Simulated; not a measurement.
Program: an electronic-structure code.

Input:

```yaml
accuracy: low
crystal:
  lattice:
    - [5.048742, 0.0, 0.0]
    - [0.0, 5.048742, 0.0]
    - [0.0, 0.0, 19.835561]
  atoms:
    - { symbol: H, position: [0.4277868, 0.0, 0.0504145] }
    - { symbol: H, position: [0.0722132, 0.0, 0.0504145] }
    - { symbol: H, position: [0.9277868, 0.0, 0.0504145] }
    - { symbol: H, position: [0.5722132, 0.0, 0.0504145] }
    - { symbol: H, position: [0.4277868, 0.5, 0.0504145] }
    - { symbol: H, position: [0.0722132, 0.5, 0.0504145] }
    - { symbol: H, position: [0.9277868, 0.5, 0.0504145] }
    - { symbol: H, position: [0.5722132, 0.5, 0.0504145] }
    - { symbol: C, position: [0.25, 0.0, 0.0824126] }
    - { symbol: C, position: [0.75, 0.0, 0.0824126] }
    - { symbol: C, position: [0.25, 0.5, 0.0824126] }
    - { symbol: C, position: [0.75, 0.5, 0.0824126] }
    - { symbol: C, position: [0.25, 0.25, 0.1274075] }
    - { symbol: C, position: [0.75, 0.25, 0.1274075] }
    - { symbol: C, position: [0.25, 0.75, 0.1274075] }
    - { symbol: C, position: [0.75, 0.75, 0.1274075] }
    - { symbol: C, position: [0.0, 0.25, 0.1724025] }
    - { symbol: C, position: [0.5, 0.25, 0.1724025] }
    - { symbol: C, position: [0.0, 0.75, 0.1724025] }
    - { symbol: C, position: [0.5, 0.75, 0.1724025] }
    - { symbol: C, position: [0.0, 0.0, 0.2173974] }
    - { symbol: C, position: [0.5, 0.0, 0.2173974] }
    - { symbol: C, position: [0.0, 0.5, 0.2173974] }
    - { symbol: C, position: [0.5, 0.5, 0.2173974] }
    - { symbol: C, position: [0.25, 0.0969069, 0.2603758] }
    - { symbol: C, position: [0.75, 0.0969069, 0.2603758] }
    - { symbol: C, position: [0.25, 0.4030931, 0.2422266] }
    - { symbol: C, position: [0.75, 0.4030931, 0.2422266] }
    - { symbol: H, position: [0.25, 0.4791182, 0.2941969] }
    - { symbol: H, position: [0.75, 0.4791182, 0.2941969] }
    - { symbol: C, position: [0.9298407, 0.4654369, 0.4207839] }
    - { symbol: O, position: [0.9298407, 0.4654369, 0.4792648] }
basis:
  ecutwfc: 420.0
kpoints:
  mp_grid: { grid: [2, 2, 1] }
hamiltonian:
  xc: pbe
  pseudopotentials: { kind: paw, paw: { folder: soft_1 } }
scf:
  occupations: { method: fermi_dirac, width: 0.05 }
  lower_state_search: "off"
  max_iter: 95
md:
  timestep: -0.5
  n_steps: 25
  ensemble: nve
  initial_velocities: zero
  seed: 937089
  initial_site_velocities:
    - { site: 30, velocity: [0.0, 0.0, -0.117383] }
    - { site: 31, velocity: [0.0, 0.0, -0.117383] }
  constraints: [{ sites: [0, 1, 2, 3, 4, 5, 6, 7, 8, 9, 10, 11, 12, 13, 14, 15] }]
```

Launched with:

```bash
$ dft run input.yaml --threads 1 --pin off --max-ram 3072MiB --backend cpu --events-out ev --progress --plain --runs-dir out
```

Q: What happens when this is run?

A: The program refused the input.

```
Error: invalid value for `md.timestep`: must be finite and > 0; got -0.5 fs
```

The PBE dynamics run behind this (32 atoms in its input) lasted 0.02 s of wall time on one thread of Arm Neoverse V2. The host was shared, so the time is rough. The program was a development build.
